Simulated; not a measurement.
All-electron atom: Th2+ in [Rn] 5f1 6d1 (the NIST ground configuration).

Method: Dirac Kohn-Sham, PBEsol, spin-unpolarised, spherical densities, point nucleus; open shells are shared between the two j in proportion to 2j + 1; speed of light set to 171.295 atomic units (1.25 times the physical value, a model run); computed with a radial shooting solver on a logarithmic mesh with Libxc functionals.

Energy parts (eV):
total: -697059.81
kinetic: 776452.48
electron-nucleus: -1726224.76
Hartree: 264580.41
exchange-correlation: -11867.94

Orbitals (lengths in bohr, moments of r in powers of bohr; r(90%) holds 90 % of the orbital's charge):
\begin{tabular}{lrrrrr}
orbital & occ. & eigenvalue (eV) & <r^2> & r(90%) & <r> \\ \hline
1s1/2 & 2 & -103908.7 & 0.0003154 & 0.0276 & 0.01516 \\
2s1/2 & 2 & -18714.43 & 0.004734 & 0.0983 & 0.06305 \\
2p1/2 & 2 & -18058.34 & 0.003362 & 0.0862 & 0.05205 \\
2p3/2 & 4 & -16121.76 & 0.004104 & 0.0942 & 0.05812 \\
3s1/2 & 2 & -4692.450 & 0.02978 & 0.237 & 0.1612 \\
3p1/2 & 2 & -4385.687 & 0.02698 & 0.229 & 0.1522 \\
3p3/2 & 4 & -3945.212 & 0.03081 & 0.243 & 0.1630 \\
3d3/2 & 4 & -3421.675 & 0.02325 & 0.218 & 0.1410 \\
3d5/2 & 6 & -3319.438 & 0.02430 & 0.223 & 0.1444 \\
4s1/2 & 2 & -1179.499 & 0.1374 & 0.499 & 0.3491 \\
4p1/2 & 2 & -1041.041 & 0.1379 & 0.504 & 0.3483 \\
4p3/2 & 4 & -928.1083 & 0.1554 & 0.534 & 0.3700 \\
4d3/2 & 4 & -692.0151 & 0.1557 & 0.545 & 0.3677 \\
4d5/2 & 6 & -668.3325 & 0.1615 & 0.554 & 0.3747 \\
4f5/2 & 6 & -352.6333 & 0.1572 & 0.569 & 0.3660 \\
4f7/2 & 8 & -346.3632 & 0.1601 & 0.574 & 0.3695 \\
5s1/2 & 2 & -264.9684 & 0.5995 & 1.03 & 0.7325 \\
5p1/2 & 2 & -212.4066 & 0.6579 & 1.09 & 0.7656 \\
5p3/2 & 4 & -186.4918 & 0.7425 & 1.16 & 0.8135 \\
5d3/2 & 4 & -104.1573 & 0.9598 & 1.34 & 0.9192 \\
5d5/2 & 6 & -99.8131 & 0.9980 & 1.37 & 0.9373 \\
5f5/2 & 0.428571 & -15.6253 & 2.936 & 2.51 & 1.546 \\
5f7/2 & 0.571429 & -15.1873 & 3.039 & 2.55 & 1.572 \\
6s1/2 & 2 & -51.1679 & 2.970 & 2.32 & 1.632 \\
6p1/2 & 2 & -36.4582 & 3.752 & 2.63 & 1.829 \\
6p3/2 & 4 & -32.2515 & 4.316 & 2.82 & 1.962 \\
6d3/2 & 0.4 & -14.2323 & 8.781 & 4.12 & 2.775 \\
6d5/2 & 0.6 & -13.8312 & 9.182 & 4.22 & 2.838 \\
\end{tabular}

The highest occupied level is 6d5/2 at -13.831 eV. The density falls to 0.001 e/bohr^3 at r = 4.11 bohr.

The calculation behind this needed 0.19 s of wall time on one thread (processor not recorded).
